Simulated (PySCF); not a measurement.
Input of a response calculation (the driver script's job line, then coordinates in Å):

```
{"job": {"kind": "uv", "xc": "PBE0", "basis": "def2-SVPD", "nstates": 8, "ntriplets": 3}, "charge": 0, "multiplicity": 1}
F      0.374008    -0.706520    -1.808822
C      0.899367    -0.727124    -0.521298
C     -0.182698    -1.235046     0.421542
C     -1.394247    -0.302836     0.326011
Ge    -0.620149     1.483294    -0.065511
C      1.214975     0.723363    -0.212436
Cl     2.035612     0.845429     1.351509
H      1.779978    -1.378289    -0.547238
H     -0.451529    -2.259221     0.159796
H      0.231278    -1.231731     1.430069
H     -1.988259    -0.338579     1.236815
H     -2.035488    -0.610041    -0.499799
H     -0.676254     2.507064     1.029823
H     -1.073846     2.102288    -1.357071
H      1.882838     1.135941    -0.965301
```

Its output, with some lines taken out ([cut]):

```
coarse grid: 59528 points
cycle   1  E = -2792.9584063580  dE =  1.453e-01  |g| = 5.908e-01  |ddm| = 5.268e+00
cycle   2  E = -2792.9198011315  dE =  3.861e-02  |g| = 7.683e-01  |ddm| = 1.519e+00
cycle   3  E = -2793.0161725622  dE = -9.637e-02  |g| = 8.221e-02  |ddm| = 8.322e-01
cycle   4  E = -2793.0172064461  dE = -1.034e-03  |g| = 3.280e-02  |ddm| = 1.213e-01
cycle   5  E = -2793.0173773570  dE = -1.709e-04  |g| = 6.139e-03  |ddm| = 4.625e-02
cycle   6  E = -2793.0173855417  dE = -8.185e-06  |g| = 2.414e-03  |ddm| = 1.429e-02
final grid: 124200 points
cycle   7  E = -2793.0173641248  dE =  1.251e-06  |g| = 3.338e-03  |ddm| = 1.362e-02
cycle   8  E = -2793.0173609578  dE =  3.167e-06  |g| = 4.816e-03  |ddm| = 1.201e-02
cycle   9  E = -2793.0173670046  dE = -6.047e-06  |g| = 3.020e-04  |ddm| = 7.254e-03
cycle  10  E = -2793.0173670240  dE = -1.939e-08  |g| = 3.724e-05  |ddm| = 4.727e-04
cycle  11  E = -2793.0173670243  dE = -3.047e-10  |g| = 8.161e-06  |ddm| = 6.535e-05
converged SCF energy = -2793.0173670243

[cut]

Singlet excitations
state   eV       nm        f      main configurations
  1   6.6003    187.8   0.01641   H->L 0.81, H->L+1 0.09
  2   7.1393    173.7   0.02709   H->L+1 0.50, H->L+2 0.32, H->L 0.15
[cut]
  4   7.3483    168.7   0.00662   H-1->L 0.75
  5   7.7704    159.6   0.02786   H->L+3 0.49, H-2->L 0.33
[cut]
  7   7.9457    156.0   0.00684   H-1->L+1 0.51, H-1->L+2 0.19, H-2->L+1 0.10
  8   8.0271    154.5   0.06019   H->L+4 0.51, H-2->L+1 0.21, H-1->L+2 0.10

Triplet excitations (Tamm-Dancoff, eV): 5.9557 6.6033 6.7022
```

The calculation used PySCF, TDDFT PBE0/def2-SVPD, vertical, gas phase, core orbitals frozen in the response. Geometry: GFN2-xTB, one conformer, isolated molecule. Relativistic effects, spin–orbit coupling among them, are left out although an element past zinc is present.

Restore the lines that were cut, in order.

```
Static polarisability (au): isotropic 87.791, principal 78.659 90.282 94.433
  3   7.2675    170.6   0.04644   H->L+2 0.55, H->L+1 0.36
  6   7.8294    158.4   0.02741   H-2->L 0.43, H->L+3 0.35
```

Give the mean polarisability in Å³.

87.79 au × 0.148185 = 13.01 Å³.

What share of the summed oscillator strength falls to the strongest level in this window?

State 8 at 154 nm: 0.0602 of 0.2189, or 28%.

What transition dipole goes with state 8?

|μ|² = 3f / (2ΔE) = 3 × 0.0602 / (2 × 0.2950) = 0.306 au, so |μ| = 1.41 D.

Write the structure that the coordinates describe.

`F[C@@H]1C[CH2][GeH2][C@H]1Cl` (C4H8ClFGe), point group C1.

The SCF starts on a coarse grid; the energy jumps when the final grid takes over, and dE counts afresh there. H and L stand for HOMO and LUMO.

The TDDFT PBE0/def2-SVPD run behind this (15 atoms in its input) took 2.5 min on one thread of Intel Xeon at 2.5 GHz, with a peak memory of 1 GiB. The host was shared with other jobs, which can slow a run.
